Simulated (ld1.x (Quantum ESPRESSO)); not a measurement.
## mendelevium: PAW pseudisation with LDA (PZ), scalar-relativistic reference atom.

```
Element                 : mendelevium
Generator               : ld1.x (Quantum ESPRESSO) 7.5
Type                    : PAW
Functional              : LDA (PZ)
Relativity              : scalar-relativistic
Frozen core             : [Xe] 4f14
Valence charge          : 33
Reference configuration : 5d10 5f12 6s2 6p6 6d1 7s2 7p0
Partial waves           : 6s (bound): rcut 1.55, rcutus 2.00 bohr; 7s (bound): rcut 1.55, rcutus 2.00 bohr; 6p (bound): rcut 2.05, rcutus 2.35 bohr; 7p (bound, empty): rcut 2.05, rcutus 2.35 bohr; 5d (bound): rcut 1.20, rcutus 1.30 bohr; 6d (bound): rcut 1.20, rcutus 1.30 bohr; 5f (bound): rcut 0.90, rcutus 1.20 bohr; 5f channel at 1 Ry: rcut 0.90, rcutus 1.20 bohr
Local potential         : all-electron potential smoothed inside 1.25 bohr (lloc = -2)
Core correction         : Bessel-smoothed model core inside 0.85 bohr
Augmentation charge     : BESSEL, radius 0.70 bohr
```

(1) Is the overlap operator S = 1 + Σ q|β⟩⟨β| positive definite (Bessel basis up to 400 Ry)?

(2) Tests: 5d10 5f13 6s2 6p6 6d0 7s2 7p0; 5d10 5f13 6s2 6p6 6d0 7s1 7p0; 5d10 5f13 6s2 6p6 6d0 7s0 7p0; 5d10 5f13 6s2 6p6 6d0 7s0 7p2; 5d10 5f12 6s2 6p6 6d1 7s1 7p0; 5d10 5f13 6s2 6p6 6d0 7s1 7p1; 5d9 5f13 6s2 6p6 6d0 7s2 7p0. Which has the largest error in its energy relative to the reference configuration, and how large is it?

## Answers

(1) No: its lowest eigenvalue is -0.065, in the s channel, so the generalised eigenproblem breaks down once the basis is large enough.

(2) 5d9 5f13 6s2 6p6 6d0 7s2 7p0, with -739 meV (all-electron minus pseudo) on +141.92 eV.

The ghost test of this file was not conclusive. Its overlap operator is not positive definite in a basis up to 400 Ry (lowest eigenvalue s -0.07, p -0.04), so the file is unfit for use: the generalised eigenproblem breaks down once the basis is large enough, and its test numbers describe a broken file.

Cost: the calculation behind this needed 5.9 s of wall time on one thread (processor not recorded).
